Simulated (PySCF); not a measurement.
## Vertical ionisation of several complexes

Computed with PySCF 2.14.0, PBE0, def2-SVP on the ligands and scalar-relativistic core potentials on the metal (def2; Stuttgart 1997 for actinides; CRENBL for Ra), no spin-orbit coupling, vacuum. One electron is taken off at the relaxed geometry; the lower of the one or two spin states computed is given. Charges are Mulliken's.

```
    compound    state  point group  M–first ligand (Å)  ionisation energy (eV)  −ε(HOMO) (eV)  state after  change of charge on M (e)  spin on M after (e)
 Bi(CH3)2Br3  singlet          D3h               2.246                    9.46           7.83      doublet                      -0.06                -0.13
La(Cp)(BH4)2  singlet           Cs               2.805                    8.98           7.30      doublet                       0.04                 0.00
    Yb(NCS)2  singlet          C2v               2.206                    7.97           6.33      doublet                       0.23                 0.13
     Tl(OH)3  singlet          C3h               2.075                   10.56           8.35      doublet                       0.23                -0.09
```

(1) What follows for compound PbH4, state singlet, point group Td, M–first ligand (Å) 1.757?

One start shape was tried for each compound. Distances are means of the shortest metal–ligand contacts. Open shells may have lower solutions than those found. Not shown here to be minima: Bi(CH3)2Br3, La(Cp)(BH4)2. Ligands: Cp cyclopentadienyl, NCS thiocyanate bound by N.

Results:

(1) ionisation energy (eV): 11.18, −ε(HOMO) (eV): 8.86, state after: doublet, change of charge on M (e): 0.26, spin on M after (e): 0.23.

Timing: 15 timed runs behind this (inputs of 5 to 21 atoms) needed 0.6 s to 3.6 min of wall time each (median 30 s), on 2 to 4 threads of various Arm Neoverse and Intel Xeon processors. The hosts were shared, so the times are rough.
